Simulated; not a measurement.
The zirconium ion Zr4+, 36 electrons, occupied as [Kr].

All-electron calculation, scalar-relativistic Kohn-Sham, PBE, spin-polarised, spherical densities, finite nucleus; Fermi nuclear charge, rms radius 4.2694 fm. Program: a radial shooting solver on a logarithmic mesh with Libxc functionals.

Energy parts (hartree):
part                       energy
total                 -3595.66241
kinetic                3697.21051
electron-nucleus      -8601.39525
Hartree                1421.23741
exchange-correlation   -112.71508

Orbitals (lengths in bohr, moments of r in powers of bohr; r(max) is where P^2 peaks):
orbital  occ.  eigenvalue (hartree)   r(max)      <r>
1s          2             -656.6226  0.02414  0.03707
2s          2             -92.35389   0.1370   0.1626
2p          6             -82.52878   0.1095   0.1417
3s          2             -16.44950   0.4081   0.4583
3p          6             -13.24828   0.4022   0.4619
3d         10              -7.99646   0.3473   0.4520
4s          2              -3.51245    1.071    1.189
4p          6              -2.67539    1.163    1.315
4d          0              -1.48574    1.439    1.708
5s          0              -1.22509    2.545    2.696

The highest occupied level is 4p at -72.801 eV. For comparison, the ionisation energy in NIST's Atomic Spectra Database is 80.35 eV (semi-empirical). In exact Kohn-Sham theory the highest level is minus the ionisation energy, but local and semilocal functionals leave it too shallow, through self-interaction and a potential that decays too fast; potentials with the right tail come closer.

The run behind this took 0.18 s of wall time on one thread (processor not recorded).
